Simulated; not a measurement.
trans-Ru(SnMe3)2(CO)4 (C₁₀H₁₈O₄RuSn₂). The state is a singlet with charge 0. Geometry PBE-D4/def2-SVP.

```xyz
35

Ru    0.007   -0.005   -0.002
Sn   -0.359   -1.404    2.324
C    -2.190   -0.761    3.327
C    -0.495   -3.553    1.952
C     1.313   -1.050    3.686
H    -2.322   -1.333    4.267
H    -3.067   -0.933    2.675
H    -2.130    0.318    3.569
H    -1.349   -3.773    1.283
H     0.436   -3.917    1.475
H    -0.641   -4.087    2.912
H     2.263   -1.377    3.219
H     1.385    0.029    3.926
H     1.159   -1.618    4.625
Sn    0.361    1.403   -2.324
C    -1.239    0.930   -3.735
C     0.332    3.557   -1.960
C     2.264    0.888   -3.266
H    -1.092    1.497   -4.675
H    -2.222    1.200   -3.302
H    -1.235   -0.154   -3.964
H    -0.640    3.855   -1.521
H     1.142    3.840   -1.261
H     0.476    4.097   -2.917
H     3.106    1.125   -2.587
H     2.289   -0.194   -3.502
H     2.384    1.464   -4.204
C     0.211    1.605    1.049
O     0.332    2.567    1.685
C    -0.194   -1.615   -1.051
O    -0.313   -2.578   -1.686
C    -1.896    0.312   -0.125
O    -3.037    0.502   -0.202
C     1.910   -0.323    0.119
O     3.051   -0.517    0.193
```

In the def2 sets Ru, Sn take a core potential; there is no spin–orbit coupling. Single mean-field runs in def2-TZVP are fitted with def2-universal-jkfit.

Problem. Estimate the orbital energies around the gap (eV) with PBE-D4/def2-SVP, PBE-D4/def2-TZVP, PBE0-D4/def2-SVP, PBE0-D4/def2-TZVP, BHLYP-D4/def2-TZVP.

Solution. 
| orbital | PBE-D4/def2-SVP | PBE-D4/def2-TZVP | PBE0-D4/def2-SVP | PBE0-D4/def2-TZVP | BHLYP-D4/def2-TZVP |
| --- | --- | --- | --- | --- | --- |
| HOMO−9 | -9.21 | -9.35 | -10.78 | -10.87 | -12.32 |
| HOMO−8 | -7.93 | -8.02 | -9.22 | -9.24 | -10.40 |
| HOMO−7 | -7.38 | -7.51 | -8.76 | -8.82 | -10.05 |
| HOMO−6 | -7.38 | -7.50 | -8.76 | -8.82 | -10.04 |
| HOMO−5 | -6.97 | -7.11 | -8.15 | -8.23 | -9.19 |
| HOMO−4 | -6.51 | -6.61 | -7.73 | -7.77 | -8.82 |
| HOMO−3 | -6.50 | -6.60 | -7.71 | -7.76 | -8.81 |
| HOMO−2 | -6.29 | -6.40 | -7.50 | -7.55 | -8.61 |
| HOMO−1 | -6.28 | -6.39 | -7.49 | -7.54 | -8.60 |
| HOMO | -5.23 | -5.37 | -6.11 | -6.19 | -6.85 |
| LUMO | -2.49 | -2.66 | -1.56 | -1.67 | -0.59 |
| LUMO+1 | -2.48 | -2.65 | -1.56 | -1.67 | -0.58 |
| LUMO+2 | -2.13 | -2.29 | -1.26 | -1.37 | -0.29 |
| LUMO+3 | -1.73 | -1.88 | -0.86 | -0.96 | 0.05 |
| LUMO+4 | -1.37 | -1.48 | -0.39 | -0.43 | 0.60 |
| LUMO+5 | -1.05 | -1.19 | -0.15 | -0.26 | 0.71 |

Wall times with 35 atoms in the input: PBE-D4/def2-SVP single point, 3.3 s; PBE-D4/def2-TZVP single point, 4.6 s; PBE0-D4/def2-SVP single point, 4.9 s; PBE0-D4/def2-TZVP single point, 5.5 s; BHLYP-D4/def2-TZVP single point, 6.5 s. They ran on one NVIDIA H100 GPU, with 2 threads of AMD EPYC 7R13. Launch command: `dft run in.yaml --threads 2 --pin off --events-out ev --progress --plain --max-ram 32768MiB --backend cuda --devices 0, --max-vram 18GiB`. Each time covers all that its run computed. The hosts and some GPUs were shared, and the program was a development build.
